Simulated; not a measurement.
Species: Ho4+. Configuration: [Xe] 4f9 (the NIST ground configuration). All-electron calculation, Dirac Kohn-Sham, PBEsol, spin-unpolarised, spherical densities, finite nucleus; open shells fill j = l - 1/2 first; Fermi nuclear charge, rms radius 5.2022 fm. Program: a radial shooting solver on a logarithmic mesh with Libxc functionals.

Unscreened Slater integrals over Kohn-Sham orbitals (hartree). Large and small components are both included.

integral,value
"F0(4f7/2,4f7/2)",1.2345
"F2(4f7/2,4f7/2)",0.58802
"F4(4f7/2,4f7/2)",0.36910
"F6(4f7/2,4f7/2)",0.26558
"F0(4f7/2,4f5/2)",1.2421
"F2(4f7/2,4f5/2)",0.59178
"F4(4f7/2,4f5/2)",0.37151
"G2(4f7/2,4f5/2)",0.59020
"G4(4f7/2,4f5/2)",0.37056
"G6(4f7/2,4f5/2)",0.26666
"F0(4f7/2,5p3/2)",0.75991
"F2(4f7/2,5p3/2)",0.25598
"G2(4f7/2,5p3/2)",0.12385
"G4(4f7/2,5p3/2)",0.097902
"F0(4f7/2,5p1/2)",0.79804
"G4(4f7/2,5p1/2)",0.11348
"F0(4f5/2,4f5/2)",1.2498
"F2(4f5/2,4f5/2)",0.59567
"F4(4f5/2,4f5/2)",0.37400
"F0(4f5/2,5p3/2)",0.76159
"F2(4f5/2,5p3/2)",0.25395
"G2(4f5/2,5p3/2)",0.12095
"G4(4f5/2,5p3/2)",0.095955
"F0(4f5/2,5p1/2)",0.79998
"G2(4f5/2,5p1/2)",0.14271
"F0(5p3/2,5p3/2)",0.62999
"F2(5p3/2,5p3/2)",0.34172
"F0(5p3/2,5p1/2)",0.64808
"G2(5p3/2,5p1/2)",0.34710
"F0(5p1/2,5p1/2)",0.66848

The run behind this took 0.2 s (wall time) on one thread of Arm Neoverse N1. The host was shared, so the time is rough.
